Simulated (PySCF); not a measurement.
Species: C4H5F2N.
SMILES: `[H]/N=C\C(=C\F)CF`

A PySCF run (density fitting, gas phase, GFN2-xTB geometry) gave HOMO -8.93 eV, LUMO -0.28 eV, dipole 2.64 D.

Problem. Which of these levels was it?
A. PBE0/def2-SVPD
B. LC-wPBE/Sadlej pVTZ
C. BHandHLYP/pcSseg-1
D. wB97X/6-31G
E. PBE0/pcSseg-1

Solution. C. It is BHandHLYP/pcSseg-1. All candidates on this geometry:

```tsv
level and settings	kind	basis functions	SCF cycles	E (Eh)	HOMO (eV)	LUMO (eV)	dipole (D)
PBE0/def2-SVPD	global hybrid	186	14	-409.0996	-7.70	-1.51	2.56
PBE0/pcSseg-1	global hybrid	144	14	-409.3389	-7.64	-1.40	2.60
BHandHLYP/pcSseg-1, energy threshold 1e-08 Eh	global hybrid	144	10	-409.5702	-8.93	-0.28	2.64
wB97X/6-31G, fitting basis def2-universal-jkfit	range-separated hybrid	73	11	-409.5977	-9.74	0.92	2.67
LC-wPBE/Sadlej pVTZ	range-separated hybrid	213	14	-409.6710	-10.51	0.73	2.61
```

The nearest other candidate, by the summed differences of HOMO and LUMO, is wB97X/6-31G: its HOMO differs by -0.81 eV and its LUMO by +1.20 eV. Cycle counts include a coarse-grid stage where the run had one.

Conformer computed: `[H]/[N:1]=[CH:2]\[C:3](=[CH:4]\[F:5])[CH2:6][F:7]`: N1–C2–C3–C4 180°, C2–C3–C6–F7 54°.

Cost: 5 timed runs behind this (inputs of 12 atoms) needed 12 to 47 s of wall time each (median 18 s), on one thread of Intel Xeon Platinum 8488C. Of these: TDDFT wB97X/6-31G, 12 s; TDDFT PBE0/def2-SVPD, 25 s. The times give a sense of scale, and aren't a controlled comparison. The hosts were shared with other jobs, which can slow a run.
